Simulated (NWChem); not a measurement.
The numbers come from NWChem runs, not from measurements. System: CH3NO2Si, charge 0, spin multiplicity 1, at a geometry optimised with B3LYP/def2-SVP. The structure started from a generated list of species. Level: RHF/def2-TZVP.

Input file:

```
start mol
memory heap 200 mb stack 800 mb global 1000 mb
geometry units angstroms nocenter noautoz noautosym
  O      1.901527    -0.015429     0.183368
  Si     0.314153     0.307359     0.442131
  N     -0.743233     0.838020    -0.890358
  C     -1.362428    -0.263104    -0.652439
  O     -0.794351    -1.054384     0.316573
  H      2.171702    -0.387658    -0.665707
  H      0.237644     0.995060     1.740963
  H     -2.287699    -0.639445    -1.117484
end
basis spherical
  * library def2-tzvp
end
scf
  rhf
  nopen 0
  maxiter 100
  thresh 1e-7
  semidirect memsize 60000000 filesize 0
end
task scf energy
```

Part of the output:

```
             Northwest Computational Chemistry Package (NWChem) 7.3.0
             --------------------------------------------------------

                                NWChem Input Module
                                -------------------

 Scaling coordinates for geometry "geometry" by  1.889725989
 (inverse scale =  0.529177249)

                             Geometry "geometry" -> ""
                             -------------------------

 Output coordinates in angstroms (scale by  1.889725989 to convert to a.u.)

  No.       Tag          Charge          X              Y              Z
 ---- ---------------- ---------- -------------- -------------- --------------
    1 O                    8.0000     1.90152700    -0.01542900     0.18336800
    2 Si                  14.0000     0.31415300     0.30735900     0.44213100
    3 N                    7.0000    -0.74323300     0.83802000    -0.89035800
    4 C                    6.0000    -1.36242800    -0.26310400    -0.65243900
    5 O                    8.0000    -0.79435100    -1.05438400     0.31657300
    6 H                    1.0000     2.17170200    -0.38765800    -0.66570700
    7 H                    1.0000     0.23764400     0.99506000     1.74096300
    8 H                    1.0000    -2.28769900    -0.63944500    -1.11748400

 Effective nuclear repulsion energy (a.u.)     230.3652473822

            Nuclear Dipole moment (a.u.)
            ----------------------------
        X                 Y               Z
 ---------------- ---------------- ----------------
    -0.0000037795    -0.0000094486    -0.0000113384


 Summary of "ao basis" -> "" (spherical)
 ------------------------------------------------------------------------------
       Tag                 Description            Shells   Functions and Types
 ---------------- ------------------------------  ------  ---------------------
 *                         def2-tzvp                  on all atoms

 Summary of "ao basis" -> "ao basis" (spherical)
 ------------------------------------------------------------------------------
       Tag                 Description            Shells   Functions and Types
[...]
 Vector   24  Occ=0.000000D+00  E= 1.153441D-01
              MO Center=  9.6D-01, -1.8D-01, -4.2D-01, r^2= 6.0D+00
   Bfn.  Coefficient  Atom+Function         Bfn.  Coefficient  Atom+Function
  ----- ------------  ---------------      ----- ------------  ---------------
   104      1.234785  4 C  s                  5     -1.076639  1 O  s
   164      0.982032  6 H  s                 49      0.943419  2 Si px
    36     -0.611170  2 Si s                113      0.533971  4 C  pz
   112      0.421054  4 C  py                73     -0.283717  3 N  s
   135     -0.277768  5 O  s                111      0.251859  4 C  px

 Vector   25  Occ=0.000000D+00  E= 1.313393D-01
              MO Center=  4.3D-01,  7.0D-01,  5.2D-01, r^2= 5.5D+00
   Bfn.  Coefficient  Atom+Function         Bfn.  Coefficient  Atom+Function
  ----- ------------  ---------------      ----- ------------  ---------------
    73     -1.344188  3 N  s                 50      1.253077  2 Si py
   104      0.720300  4 C  s                135      0.509843  5 O  s
    51     -0.470268  2 Si pz                 5     -0.417433  1 O  s
   111      0.371200  4 C  px               164      0.339841  6 H  s
    49      0.329891  2 Si px                80     -0.299708  3 N  px

 Vector   26  Occ=0.000000D+00  E= 1.446513D-01
              MO Center=  4.0D-03, -3.1D-01, -5.5D-01, r^2= 6.0D+00
   Bfn.  Coefficient  Atom+Function         Bfn.  Coefficient  Atom+Function
  ----- ------------  ---------------      ----- ------------  ---------------
   164      1.039138  6 H  s                 36      0.672832  2 Si s
     5     -0.662389  1 O  s                113     -0.644856  4 C  pz
   135     -0.581098  5 O  s                 49     -0.469928  2 Si px
   176     -0.443469  8 H  s                112     -0.436106  4 C  py
   170     -0.414672  7 H  s                 50     -0.408913  2 Si py

 center of mass
 --------------
 x =  -0.00288500 y =   0.00069457 z =   0.00056075

 moments of inertia (a.u.)
 ------------------
         218.668094273367         -43.112301348854         -96.098979825978
         -43.112301348854         497.666626653268          25.870471335859
         -96.098979825978          25.870471335859         512.223865887216

  Mulliken analysis of the total density
  --------------------------------------

    Atom       Charge   Shell Charges
 -----------   ------   -------------------------------------------------------
    1 O    8     8.64   0.79  1.18  0.55  0.96  0.28  1.86  2.11  0.88  0.00  0.02  0.00
    2 Si  14    13.08   2.00  0.58  1.39  0.73  0.25  4.12  1.73  0.51  0.93  0.13  0.29  0.29  0.12
    3 N    7     7.57   0.82  1.16  0.54  0.90  0.29  1.42  1.68  0.71  0.01  0.05  0.00
    4 C    6     5.65   0.86  1.12  0.52  0.55  0.05  1.14  1.04  0.16  0.05  0.15  0.02
    5 O    8     8.53   0.79  1.18  0.56  0.97  0.31  1.83  2.08  0.77  0.00  0.03  0.00
    6 H    1     0.64   0.24  0.32  0.03  0.05
    7 H    1     1.03   0.24  0.56  0.22  0.01
    8 H    1     0.86   0.26  0.48  0.10  0.02

       Multipole analysis of the density wrt the origin
       ------------------------------------------------

     L   x y z        total         open         nuclear
     -   - - -        -----         ----         -------
     0   0 0 0     -0.000000      0.000000     46.000000

     1   1 0 0      0.121195      0.000000     -0.000004
     1   0 1 0     -0.349994      0.000000     -0.000009
     1   0 0 1     -0.157264      0.000000     -0.000011

     2   2 0 0    -24.293191      0.000000    215.572423
     2   1 1 0      0.387097      0.000000     23.089823
     2   1 0 1     -1.616388      0.000000     50.753102
     2   0 2 0    -28.947227      0.000000     61.061204
     2   0 1 1      3.687778      0.000000     -8.136521
     2   0 0 2    -26.272319      0.000000     59.399533

 Task  times  cpu:      118.0s     wall:      118.0s

 Total times  cpu:      118.0s     wall:      118.0s
```
